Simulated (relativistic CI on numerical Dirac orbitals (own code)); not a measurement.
## Energy levels of Ts⁸¹⁺

Method of calculation: Dirac-Coulomb-Breit CI, orbitals from a KLI potential per configuration, model QED, unscaled Slater integrals (own radial code, finite nucleus).

Configurations in the expansion (outside the closed core [Ar] 3d10): 4s²4p⁶, 4s²4p⁵4d, 4s²4p⁵4f, 4s4p⁶4d, 4s4p⁶4f, 4s²4p⁵5s, 4s²4p⁵5p, 4p⁶4d4f, 4s²4p⁵5d, 4s4p⁶5s, 4s²4p⁵5f, 4s²4p⁵5g, 4s4p⁶5p, 4s²4p⁵6s, 4s4p⁶5d, 4p⁶4f5s, 4s²4p⁵6p, 4s4p⁶5f, 4s²4p⁵6d, 4s4p⁶5g, 4s²4p⁵6f, 4p⁶4d², 4p⁵4d³, 4p⁵4d²4f, 4p⁵4d²5s, 4p⁵4d²5p, 4p⁶4f², 4p⁵4d4f², 4p⁵4f³, 4p⁵4f²5s, 4p⁵4f²5p, 4p⁶4d5s, 4p⁵4d4f5s, 4p⁵4d5s², 4p⁵4d5s5p. Double excitations out of closed p, d and f shells are left out; levels of such configurations are missing from the list, as are those of other unlisted configurations, and high levels can miss mixing partners. These lack a partner that the ground configuration has and come out too high: 4s²4p⁵5d, 4s²4p⁵5f, 4s²4p⁵5g, 4s²4p⁵6s, 4s²4p⁵6p.

```tsv
No.	Configuration	Term	J	E (Ry)	%	Next component (%)	Lifetime (s)	jj configuration (%)
1	4s²4p⁶	¹S	0	0.000	100			closed (100)
2	4s²4p⁵4d	³P°	0	22.994	100			4p3/2^3 4d3/2 (100)
3	4s²4p⁵4d	³P°	1	23.899	60	36 ³D°	1.30e-11	4p3/2^3 4d3/2 (99)
4	4s²4p⁵4d	³F°	3	24.028	54	39 ¹F°	1.14e-02	4p3/2^3 4d3/2 (100)
5	4s²4p⁵4d	³D°	2	24.255	53	19 ¹D°	1.44e-03	4p3/2^3 4d3/2 (100)
6	4s²4p⁵4d	³F°	4	38.576	100		2.30e-08	4p3/2^3 4d5/2 (100)
7	4s²4p⁵4d	¹D°	2	38.941	47	42 ³P°	2.05e-08	4p3/2^3 4d5/2 (100)
8	4s²4p⁵4d	³D°	3	39.669	71	27 ¹F°	1.94e-08	4p3/2^3 4d5/2 (100)
9	4s²4p⁵4d	¹P°	1	42.155	60	25 ³P°	1.30e-13	4p3/2^3 4d5/2 (99)
10	4s²4p⁵4f	³D	1	65.773	100		3.86e-13	4p3/2^3 4f5/2 (100)
11	4s²4p⁵4f	³G	4	66.460	54	42 ¹G	3.68e-13	4p3/2^3 4f5/2 (100)
12	4s²4p⁵4f	³D	2	66.624	50	45 ³F	3.72e-13	4p3/2^3 4f5/2 (98)
13	4s²4p⁵4f	³F	3	66.959	50	23 ³G	3.55e-13	4p3/2^3 4f5/2 (100)
14	4s²4p⁵4f	³G	5	71.030	100		7.73e-13	4p3/2^3 4f7/2 (100)
15	4s²4p⁵4f	¹F	3	71.517	44	41 ³D	7.72e-13	4p3/2^3 4f7/2 (100)
16	4s²4p⁵4f	³F	4	71.997	71	24 ¹G	7.55e-13	4p3/2^3 4f7/2 (100)
17	4s²4p⁵4f	¹D	2	72.015	62	28 ³D	9.13e-13	4p3/2^3 4f7/2 (98)
18	4s²4p⁵4d	³F°	2	113.264	74	20 ¹D°	3.42e-11	4p1/2 4p3/2^4 4d3/2 (100)
19	4s²4p⁵4d	³D°	1	115.835	48	37 ¹P°	1.27e-14	4p1/2 4p3/2^4 4d3/2 (100)
20	4s²4p⁵4d	³P°	2	128.476	47	36 ³D°	4.19e-11	4p1/2 4p3/2^4 4d5/2 (100)
21	4s²4p⁵4d	³F°	3	128.811	44	34 ¹F°	3.06e-11	4p1/2 4p3/2^4 4d5/2 (100)
22	4s4p⁶4d	³D	1	132.066	100		1.09e-14	4s 4d3/2 (100)
23	4s4p⁶4d	³D	2	132.615	65	35 ¹D	1.11e-14	4s 4d3/2 (100)
24	4s4p⁶4d	³D	3	146.975	99		1.13e-14	4s 4d5/2 (99)
25	4s4p⁶4d	¹D	2	148.111	65	35 ³D	1.12e-14	4s 4d5/2 (99)
26	4s²4p⁵5s	³P°	2	154.227	100		1.06e-11	4p3/2^3 5s (100)
27	4s²4p⁵5s	¹P°	1	154.584	66	34 ³P°	1.37e-14	4p3/2^3 5s (100)
28	4s²4p⁵4f	³G	3	155.854	73	19 ¹F	3.62e-13	4p1/2 4p3/2^4 4f5/2 (100)
29	4s²4p⁵4f	³F	2	156.907	44	34 ¹D	2.85e-13	4p1/2 4p3/2^4 4f5/2 (99)
30	4s²4p⁵4f	³D	3	160.959	53	30 ³F	3.61e-13	4p1/2 4p3/2^4 4f7/2 (99)
31	4s²4p⁵4f	³G	4	161.044	41	33 ¹G	7.81e-13	4p1/2 4p3/2^4 4f7/2 (100)
32	4s²4p⁵5p	³P	1	162.714	50	30 ³S	1.74e-14	4p3/2^3 5p1/2 (100)
33	4s²4p⁵5p	³D	2	162.849	50	33 ¹D	1.74e-14	4p3/2^3 5p1/2 (100)
34	4s4p⁶4f	³F°	2	174.590	100		1.14e-14	4s 4f5/2 (100)
35	4s4p⁶4f	³F°	3	174.902	66	34 ¹F°	1.10e-14	4s 4f5/2 (99)
36	4s4p⁶4f	³F°	4	179.450	100		1.12e-14	4s 4f7/2 (100)
37	4s4p⁶4f	¹F°	3	180.042	66	34 ³F°	1.13e-14	4s 4f7/2 (99)
38	4s²4p⁵5p	¹P	1	203.566	55	37 ³S	2.39e-14	4p3/2^3 5p3/2 (100)
39	4s²4p⁵5p	³D	3	203.569	100		2.39e-14	4p3/2^3 5p3/2 (100)
40	4s²4p⁵5p	³P	2	204.025	67	33 ¹D	2.35e-14	4p3/2^3 5p3/2 (100)
41	4s²4p⁵5p	¹S	0	205.227	65	35 ³P	2.56e-14	4p3/2^3 5p3/2 (100)
42	4s²4p⁵5d	³P°	0	215.632	100		4.23e-14	4p3/2^3 5d3/2 (100)
43	4s²4p⁵5d	³P°	1	216.018	57	38 ³D°	2.54e-14	4p3/2^3 5d3/2 (100)
44	4s²4p⁵5d	³F°	3	216.066	53	40 ¹F°	4.21e-14	4p3/2^3 5d3/2 (100)
45	4s²4p⁵5d	³D°	2	216.353	54	19 ¹D°	4.12e-14	4p3/2^3 5d3/2 (100)
46	4s²4p⁵5d	³F°	4	223.162	100		1.23e-13	4p3/2^3 5d5/2 (100)
47	4s²4p⁵5d	¹P°	1	223.312	61	27 ³P°	7.22e-15	4p3/2^3 5d5/2 (100)
48	4s²4p⁵5d	¹D°	2	223.343	47	42 ³P°	1.19e-13	4p3/2^3 5d5/2 (100)
49	4s²4p⁵5d	³D°	3	223.608	71	26 ¹F°	1.19e-13	4p3/2^3 5d5/2 (100)
50	4s²4p⁵5f	³D	1	235.131	100		7.34e-15	4p3/2^3 5f5/2 (100)
51	4s²4p⁵5f	³G	4	235.437	53	44 ¹G	7.51e-15	4p3/2^3 5f5/2 (100)
52	4s²4p⁵5f	³D	2	235.583	48	47 ³F	7.43e-15	4p3/2^3 5f5/2 (99)
53	4s²4p⁵5f	³F	3	235.797	51	23 ³G	7.48e-15	4p3/2^3 5f5/2 (100)
54	4s²4p⁵5f	³G	5	237.774	100		7.35e-15	4p3/2^3 5f7/2 (100)
55	4s²4p⁵5f	¹D	2	237.918	61	30 ³D	7.48e-15	4p3/2^3 5f7/2 (99)
56	4s²4p⁵5f	¹F	3	238.051	44	41 ³D	7.30e-15	4p3/2^3 5f7/2 (100)
57	4s²4p⁵5f	³F	4	238.260	72	23 ¹G	7.38e-15	4p3/2^3 5f7/2 (100)
58	4s²4p⁵5s	³P°	0	244.167	100		2.79e-12	4p1/2 4p3/2^4 5s (100)
59	4s²4p⁵5s	³P°	1	244.332	66	33 ¹P°	5.71e-14	4p1/2 4p3/2^4 5s (100)
60	4s²4p⁵5g	³F°	2	246.389	100		3.91e-15	4p3/2^3 5g7/2 (100)
61	4s²4p⁵5g	³H°	5	246.746	54	43 ¹H°	4.14e-15	4p3/2^3 5g7/2 (100)
62	4s²4p⁵5g	³F°	3	246.945	58	42 ³G°	4.00e-15	4p3/2^3 5g7/2 (89)
63	4s²4p⁵5g	³G°	4	247.189	49	25 ³H°	4.10e-15	4p3/2^3 5g7/2 (100)
64	4s²4p⁵5g	³H°	6	247.604	100		4.24e-15	4p3/2^3 5g9/2 (100)
65	4s²4p⁵5g	¹G°	4	248.061	44	39 ³F°	4.13e-15	4p3/2^3 5g9/2 (100)
66	4s²4p⁵5g	¹F°	3	248.208	66	17 ³F°	4.15e-15	4p3/2^3 5g9/2 (89)
67	4s²4p⁵5g	³G°	5	248.326	71	23 ¹H°	4.21e-15	4p3/2^3 5g9/2 (100)
68	4s²4p⁵5p	³D	1	252.641	74	23 ¹P	1.75e-14	4p1/2 4p3/2^4 5p1/2 (100)
69	4s²4p⁵5p	³P	0	253.901	65	35 ¹S	1.82e-14	4p1/2 4p3/2^4 5p1/2 (100)
70	4s4p⁶5s	³S	1	262.819	100		1.08e-14	4s 5s (100)
```

Energies count from the lowest computed level; ° marks odd parity; lifetimes are radiative, by E1, M1, E2, M2, E3 decay to levels of this space only; some are left blank where a channel outside the calculation adds to the decay or the decay crosses a small, uncertain gap. Filled j subshells are mostly left out of the jj labels.

The mean weight of the leading LS term, summed over parents, in these 70 levels is 69 %, and that of the leading jj configuration (from the same eigenvectors) 99 %, so jj coupling describes them better and the LS labels are nominal.

At this charge energies of transitions that change n are usually good to better than 1 %, and those within a shell (Δn = 0) to a few per cent.

LS names give the leading component of a level, which can be under half, so a name can repeat, a term be missing and a line seem to break the LS rules.

The run behind this took 6.3 s on one thread of Intel Xeon Platinum 8375C (Ice Lake). The host was shared with other jobs.
